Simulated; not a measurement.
An input meant for TcO3(OH) (TcO₄H) (charge 0, singlet).

```yaml
crystal:
  periodic: [false, false, false]
  atoms:
    - {symbol: Tc, position_ang: [0.208228, 0.283292, 0.290910]}
    - {symbol: O, position_ang: [0.171562, 0.102816, 1.887000]}
    - {symbol: O, position_ang: [2.005394, 0.512804, -0.134382]}
    - {symbol: O, position_ang: [-0.618157, 1.759835, -0.389829]}
    - {symbol: O, position_ang: [-0.409412, -1.242325, -0.780514]}
    - {symbol: H, position_ang: [-1.203611, -1.466204, -0.909331]}
basis:
  gaussian: {orbitals: def2-TZVP}
hamiltonian: {xc: {name: BLYP}, dispersion: d3bjatm}
scf: {lower_state_search: off}
relax: {f_tol: 0.001, max_steps: 1}
```

```sh
$ dft run in.yaml --threads 4 --pin off --events-out ev --progress --plain --max-ram 3916MiB
```

It prints (some lines left out):

```
Functional definition: BLYP
1002 factors; their error is unknown
mean field evaluation 1: about -10365.4490 eV, gradient 1.6e2 eV
mean field evaluation 2: about -9894.7104 eV, gradient 4.5e2 eV
mean field evaluation 4: about -10315.8389 eV, gradient 2.2e2 eV
mean field evaluation 8: about -10407.6040 eV, gradient 2.3e-1 eV
mean field -10407.60402830 eV, -382.4723935127 hartree, gradient 2.7e-6 eV, S^2 0.000000; 0 other end points of the search recorded, 0 dependent functions left out
reference -10407.60438696 eV, -382.4724066932 hartree; 24, 24 occupied and 146, 146 virtual orbitals, 1002 factors
relax step   1: F+E_penalty+E_count = -10407.91955086 eV  Δ(F+E_penalty+E_count) = +0.000e0 eV  max|allowed force component| = 1.102e1 eV/Å  Δτ_max = 0.0000 Å  (40 SCF iters, accepted)
Error: geometry relaxation did not converge after 1 steps: max|allowed force component| = 1.10e1 eV/Å (threshold 1.0e-3). Raise `relax.max_steps` over both its present limit and 1, loosen `relax.f_tol`, or start from a geometry closer to equilibrium. Where this run's directory can be resumed (`checkpoint.write`), a resume goes on for up to `relax.max_steps` more
```

(1) What is wrong with this run?

Answers

(1) The relaxation is allowed too few steps for its threshold. The SCF steps converged, but the relaxation ran out of steps.

The run behind this (6 atoms in its input) lasted 1.2 s of wall time on 4 threads of Arm Neoverse V2. The host was shared, and the program was a development build.
